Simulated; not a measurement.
Cl$_{4}$Ga, charge +1, singlet, at a GFN2-xTB geometry of the parent state (such geometries of metal compounds can be far from the true shape) (a state made from the parent by changing its charge); BLYP/cc-pVDZ.

The program was given this input:
Input:
```yaml
crystal:
  periodic: [false, false, false]
  atoms:
    - {symbol: Ga, position_ang: [0.00000000, 0.00000000, -0.00000000]}
    - {symbol: Cl, position_ang: [1.71278737, -0.59908363, -1.19330116]}
    - {symbol: Cl, position_ang: [0.65537446, 0.49189976, 2.01122558]}
    - {symbol: Cl, position_ang: [-0.93767909, 1.73912871, -0.90149802]}
    - {symbol: Cl, position_ang: [-1.43048275, -1.63194484, 0.08357359]}
basis:
  gaussian:
    orbitals: cc-pVDZ
hamiltonian:
  xc: blyp
total_charge: 1
```

Problem. Predict the main parts of the log of this run.

Solution. 
```
Functional definition: BLYP
1100 factors; integrals over basis functions are off by at most 3.5e-4 eV
mean field evaluation 1: about -102458.9439 eV, gradient 3.1e1 eV
mean field evaluation 2: about -102443.7250 eV, gradient 6.9e1 eV
mean field evaluation 4: about -102455.3426 eV, gradient 3.4e1 eV
mean field evaluation 8: about -102461.8530 eV, gradient 6.1e0 eV
mean field evaluation 16: about -102462.0524 eV, gradient 3.5e-4 eV
mean field evaluation 32: about -102461.9898 eV, gradient 1.2e-1 eV
mean field evaluation 64: about -102462.0524 eV, gradient 1.9e-5 eV
mean field evaluation 96: about -102461.3647 eV, gradient 6.5e-2 eV
mean field evaluation 128: about -102461.9942 eV, gradient 1.0e0 eV
mean field evaluation 160: about -102462.0524 eV, gradient 5.1e-2 eV
mean field -102462.05237349 eV, -3765.4109734523 hartree, gradient 1.3e-6 eV, S^2 0.000000; 11 other end points of the search recorded, 0 dependent functions left out
reference -102462.05272296 eV, -3765.4109862949 hartree; 49, 49 occupied and 50, 50 virtual orbitals, 1100 factors
Total energy: -102462.05272296 eV, -3765.4109862949 hartree
```
